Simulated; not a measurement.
Reactions of BrH3InNO (`[NH2][In]([OH])[Br]`).

Calculated with an electronic-structure code (gas phase, PBE0-D4/def2-TZVP geometries, no zero-point term in ΔE). CBS: MP2 limit from def2 TZ/QZ plus the TZ coupled-cluster correction, frozen cores. This one scheme is used for every species. Functionals use def2-TZVPP. Open shells (•) are unrestricted, without spin–orbit coupling. Elements past krypton have def2 core potentials. For Br, In outer-core shells are correlated without core-valence functions, which leaves a few kJ/mol of doubt a bond. Scalar relativity is left out up to krypton. One conformer a species, not always the lowest.

```tsv
reaction	PBE-D4 (kcal/mol)	ωB97X-V (kcal/mol)	HF/CBS(def2) (kcal/mol)
`[NH2][In]([OH])[Br]` + H–F → `[NH2][In]([F])[Br]` + H₂O	-6.9	-7.7	-9.7
`[NH2][In]([OH])[Br]` + H₂ → `[OH][InH][Br]` + NH₃	-3.1	-3.7	-7.8
`[NH2][In]([OH])[Br]` + H–F → `[OH][In]([F])[Br]` + NH₃	-9.7	-10.3	-12.8
`[NH2][In]([OH])[Br]` + HCl → `[OH][In]([Cl])[Br]` + NH₃	-23.1	-23.8	-28.1
`[NH2][In]([OH])[Br]` + H₂O → `[OH][In]([OH])[Br]` + NH₃	-3.4	-3.4	-3.8
`[NH2][In]([OH])[Br]` + NH₃ → `[NH2][In]([NH2])[Br]` + H₂O	5.4	5.3	5.6
`[NH2][In]([OH])[Br]` + CH₄ → `[CH3][In]([NH2])[Br]` + H₂O	9.6	10.1	11.2
`[NH2][In]([OH])[Br]` + H₂S → `[NH2][In]([SH])[Br]` + H₂O	-15.3	-14.4	-15.4
`[NH2][In]([OH])[Br]` → `[NH2][In][Br]`• + `[OH]`•	85.7	89.1	54.3
`[NH2][In]([OH])[Br]` + H₂S → `[NH2][In]([OH])[SH]` + HBr	10.7	12.2	15.4
```

Question: Give the CCSD(T)/CBS values in the same order. (An estimate is asked.)

Answer: the program gave: -6.1, -1.8, -7.7, -23.0, -2.4, 4.1, 8.9, -15.5, 91.7, 11.8 kcal/mol.

Largest T1 diagnostic: 0.016, for `[NH2][In][Br]`•.

Wall times of runs on species here (2 to 9 atoms): PBE-D4/def2-TZVPP single point (20 runs), 0.1 to 3.1 s each on 2 to 4 threads; PBE0-D4/def2-TZVP vibrational analysis (19 runs), 0.15 s to 1.8 min each on 2 to 4 threads, plus one NVIDIA H100 GPU for one of the runs. They ran on various AMD EPYC, Arm Neoverse and Intel Xeon processors (where recorded). Some hosts and some GPUs were shared, so the times are rough. The program was a development build.
